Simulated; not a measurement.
Ideal-gas functions of `OB[SiH]1SS1` at 298.15 K and 1 bar, from a frequency run at PBE0-D4/def2-TZVP.

Molar mass 122.06 g/mol, point group Cs (symmetry number 1), electronic degeneracy 1, moments of inertia 96.919, 359.649, 408.131 u Å². Harmonic wavenumbers (cm⁻¹, unscaled): 45, 110, 172, 271, 448, 453, 567, 597, 624, 664, 757, 874, 974, 1169, 1369, 2237, 2591, 3846.

Use S(trans) = R[1.5 ln M + 2.5 ln T − 1.1517]; rotational temperatures θ = 24.2544 K / I; S(rot) = R[ln(√π/σ · √(T³/θAθBθC)) + 1.5]; for each mode x = 1.438777 ν̃/T, S = R[x/(eˣ − 1) − ln(1 − e⁻ˣ)] and H = RT x/(eˣ − 1); 1 cm⁻¹ = 0.0119627 kJ/mol; R = 8.31446 J/(mol·K).

Q: By hand: the entropy, in J/(mol·K).

A: Translation 168.8. Rotation: θ = 0.2503, 0.0674, 0.0594 K, giving 117.0. Vibration, mode by mode: 21.03, 13.68, 10.10, 6.65, 3.35, 3.29, 2.13, 1.90, 1.72, 1.47, 1.03, 0.65, 0.43, 0.20, 0.09, 0.00, 0.00, 0.00, in all 67.7. Electronic 0.0. Sum 353.5 J/(mol·K).

Q: By hand: H − E and G − E in kJ/mol, counted from the electronic energy.

A: Zero-point energy ½ × 17768 × 0.0119627 = 106.3; thermal vibration 10.5; translation, rotation and pV give 4 RT = 9.9. H − E = 126.7 kJ/mol, and G − E = 126.7 − 298.15 × 353.5/1000 = 21.3 kJ/mol.

Vibration gives 19 % of the entropy, 34.7 J/(mol·K) of it from the modes under 150 cm⁻¹: soft modes count most, and the harmonic formula is weakest for them. The sum counts one conformer and one mirror image; others add a mixing term.

Wall times of runs on this molecule (8 atoms): PBE0-D4/def2-TZVP relaxation, 56 s; PBE0-D4/def2-TZVP vibrational analysis, 2.7 min. They ran on 2 threads of Arm Neoverse V2. The hosts were shared with other jobs. The program was a development build.
